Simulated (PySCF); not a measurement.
Computed vibrations of Lu(CH3)3

Lu(CH3)3 (singlet in the valence; each metal's 4f electrons, 14 of them, lie in its core potential, out of spins and levels). PySCF 2.14.0, RKS PBE, Lu lcecp-1-SVP with ECP60, C def2-SVP, H def2-SVP; non-relativistic Hamiltonian with scalar-relativistic core potentials where named; density fitting; no spin-orbit coupling. Central differences of gradients.

```xyz
13

Lu    0.0000    0.0000   -0.1749
C     2.1700   -0.0025    0.6439
H     2.9535    0.3486   -0.0687
H     2.2404    0.6706    1.5304
H     2.4839   -1.0150    0.9886
C    -1.0828    1.8805    0.6439
H    -1.7786    2.3835   -0.0687
H    -1.7010    1.6050    1.5304
H    -0.3630    2.6586    0.9886
C    -1.0872   -1.8780    0.6439
H    -1.1749   -2.7321   -0.0687
H    -0.5395   -2.2756    1.5304
H    -2.1210   -1.6437    0.9886
```

Run from Python with OMP_NUM_THREADS=2. Where DIIS fails, smearing, a level shift and second-order steps follow.
It took 3.7 min on 2 threads of Arm Neoverse V1 (shared host).

(1) What are the harmonic wavenumbers and infrared intensities?

(2) Is this a minimum?

An lcecp potential fixes the number of 4f electrons, so in runs with it no electron can move into or out of that shell.

Results:

(1) Modes are labelled in C3; negative numbers are unstable modes, those under 60 cm⁻¹ near the noise; a finer grid moves soft modes by up to 10 cm⁻¹.
```tsv
cm⁻¹	km/mol	symmetry
-44	–	e
-44	–	e
-38	–	a
83	5.5	a
112	0.1	e
112	0.1	e
329	0.5	a
349	5.7	e
349	5.7	e
408	55.1	e
408	55.1	e
414	24.8	a
449	49.0	a
483	52.8	e
483	52.8	e
1087	2.2	e
1087	2.2	e
1092	0.2	a
1351	1.7	a
1355	2.1	e
1355	2.1	e
1362	0.7	e
1362	0.7	e
1363	0.7	a
2918	11.7	e
2918	11.7	e
2921	0.6	a
3007	5.9	e
3007	5.9	e
3009	44.1	a
3017	0.0	a
3019	19.0	e
3019	19.0	e
```

(2) Probably not: 3 unstable, though so soft as to be near the noise; the lowest moves the atoms so:
```
Lu   0.00  0.00  0.00
C    0.01 -0.02 -0.02
H    0.05 -0.34 -0.14
H    0.13  0.23 -0.22
H   -0.13  0.04  0.26
C   -0.01 -0.02  0.03
H    0.07  0.05  0.00
H   -0.10 -0.06 -0.04
H   -0.02 -0.06  0.14
C    0.00  0.00  0.00
H    0.40 -0.16  0.14
H   -0.23  0.28  0.27
H   -0.16 -0.11 -0.40
```
